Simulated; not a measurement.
Program: an electronic-structure code. Geometries: PBE0-D4/def2-TZVP. ΔE: electronic, gas phase. CBS: MP2 limit from def2 TZ/QZ plus the TZ coupled-cluster correction, frozen cores. Double bonds are as drawn, so ΔE can hold a change between cis and trans. Functionals use def2-TZVPP. One conformer a species, not always the lowest.

Consider the ligand exchange at the Si–C bond: `F/C=C(\[SiH3])S` + `B[SiH2]N` → `B[SiH2]N[SiH3]` + `F/C=C\S`.

CCSD(T)/CBS gives -0.62 eV.

Q: Another level gave -0.58 eV. Which?
A. CCSD/def2-TZVPP
B. PBE0-D4/def2-TZVPP
C. HF/def2-TZVPP
D. PBE-D4/def2-TZVPP

A: B. PBE0-D4 -0.58, CCSD/def2-TZVPP -0.64, PBE-D4 -0.54, HF/def2-TZVPP -0.75 eV.

Largest T1 diagnostic among the species: 0.013.

In def2-TZVPP, CCSD(T) changes the Hartree–Fock value by +0.14 eV (the triples alone add +0.03 eV) and MP2 changes it by +0.14 eV. From PBE to PBE0 (25 % exact exchange), in def2-TZVPP and without D4, ΔE moves by −0.04 eV.

CCSD(T)/CBS has its own doubt, a few kJ/mol and more with outer-core shells, so smaller differences from it don't rank the levels.

Wall times of runs on species here (7 to 12 atoms): PBE-D4/def2-TZVPP single point (4 runs), 1.8 to 2.7 s each; PBE0-D4/def2-TZVP vibrational analysis (3 runs), 62 s to 2.2 min each. They ran on 2 to 4 threads of Arm Neoverse V1 or Arm Neoverse V2 (where recorded). Some hosts were shared, and the program was a development build.
